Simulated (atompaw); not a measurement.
## Building the PAW (atompaw) potential for Pd (PBE, scalar-relativistic).

Pd (Z = 46), PAW, made with atompaw 4.2.0.5 (PBE, scalar-relativistic). Core [Ar] 3d10 4s2, reference 4p6 4d10 5s0 5p0. Waves: 5s (bound, empty): rc 2.25 bohr; 5s channel at 1.7 Ry: rc 2.20 bohr; 4p (bound): rc 1.80 bohr; 5p (bound, empty): rc 1.65 bohr; 4d (bound): rc 2.25 bohr; 4d channel at 5.1 Ry: rc 2.25 bohr; 4f channel at 0.45 Ry: rc 2.25 bohr. Local part: troulliermartins scheme with l = 4 at 0 Ry, radius 2.15 bohr. Core correction: smooth core density matched at 2.10 bohr. Augmentation charge: besselshape compensation charge, radius 0.96 bohr; PAW radius 2.25 bohr; waves and projectors: custom polynom vanderbiltortho.

All-electron outer shells of the reference configuration (PBE, scalar-relativistic, ld1.x):

| shell | level (eV) | outermost node (bohr) | outermost maximum (bohr) |
| --- | --- | --- | --- |
| 3d | -325.51 | – | 0.28 |
| 4s | -85.33 | 0.45 | 0.85 |
| 4p | -51.20 | 0.46 | 0.91 |
| 4d | -4.05 | 0.45 | 1.10 |
| 5s | -3.32 | 1.15 | 2.67 |
| 5p | -0.31 | 1.32 | 4.52 |

Calculated quality:

```
Cutoffs needed                                           : 35 Ry and 55 Ry (the cutoffs (Ry, on a coarse ladder) from which the occupation-weighted sum of valence levels, in a spherical-Bessel basis at the reference potential, stays within 10 and 1 mRy of its value at 400 Ry)
Ghost test                                               : ghost state, extra bound levels that the all-electron valence spectrum of the same l lacks: s at -65.0 eV; a true bound ghost makes a file unfit for plane-wave use (spherical-Bessel basis up to 400 Ry, 20 bohr box)
Lowest eigenvalue of the overlap operator                : 0.42 (s channel)
Overlap eigenvalues printed by atompaw (projector basis) : 0.774, 1.12, 2.39, 96.9, 347, 433, 574
Share of each valence orbital outside the PAW sphere     : 5s 81 %, 4p 1 %, 5p 97 %, 4d 17 %
```

Generation and tests took about 77 s on one core of a shared server CPU.
